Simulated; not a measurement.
Og0.5+, configuration [Rn] 5f14 6d10 7s2 7p(up 3, down 2.5) (fractional occupations, a model configuration). Calculated with a radial shooting solver on a logarithmic mesh with Libxc functionals: scalar-relativistic Kohn-Sham, LDA (Slater exchange, Perdew-Wang correlation), spin-polarised, spherical densities, point nucleus. Some entries of the table are withheld. Estimate them.

orbital,occ.,eigenvalue (eV),r(max) (bohr),<r> (bohr)
1s up,1,-225887.6,0.004355,0.008648
1s down,1,-225887.6,0.004355,0.008648
2s up,1,-47384.67,0.03022,0.03657
2s down,1,-47384.66,0.03022,0.03657
2p up,3,-33518.24,0.02962,0.03878
2p down,3,-33518.23,0.02962,0.03878
3s up,1,-12863.06,0.08902,0.09664
3s down,1,-12863.05,0.08902,0.09664
3p up,3,-9204.770,0.1007,0.1093
3p down,3,-9204.766,0.1007,0.1093
3d up,5,-7340.337,0.08396,0.1015
3d down,5,-7340.334,0.08396,0.1015
4s up,1,-3791.376,0.1983,0.2064
4s down,1,-3791.371,0.1983,0.2064
4p up,3,-2616.007,0.2293,0.2388
4p down,3,-2616.001,0.2293,0.2388
4d up,5,-1909.152,0.2326,0.2471
4d down,5,-1909.146,0.2326,0.2471
4f up,7,-1282.703,0.1949,0.2331
4f down,7,-1282.697,0.1949,0.2331
5s up,1,-1054.906,0.3928,0.4033
5s down,1,-1054.896,0.3928,0.4033
5p up,3,-658.4475,0.4620,0.4782
5p down,3,-658.4377,0.4620,0.4782
5d up,5,-395.1582,0.5066,0.5355
5d down,5,-395.1465,0.5065,0.5355
6s up,1,-231.1430,0.7602,0.7951
6s down,1,-231.1201,0.7602,0.7951
5f up,7,-158.7877,0.5459,0.6116
5f down,7,-158.7728,0.5459,0.6115
6p up,3,(1),0.9349,1.000
6p down,3,(2),0.9349,1.0000
6d up,5,-40.3421,1.148,(3)
6d down,5,-40.2745,1.148,(4)
7s up,1,(5),1.598,1.765
7s down,1,(6),1.596,1.763
7p up,3,-11.1101,2.241,2.619
7p down,2.5,-10.8825,2.239,2.624

Answer. 
(1) 6p up eigenvalue (eV): -116.2141
(2) 6p down eigenvalue (eV): -116.1865
(3) 6d up <r> (bohr): 1.300
(4) 6d down <r> (bohr): 1.299
(5) 7s up eigenvalue (eV): -33.0522
(6) 7s down eigenvalue (eV): -32.8861

The run behind this took 0.91 s of wall time on one thread (processor not recorded).
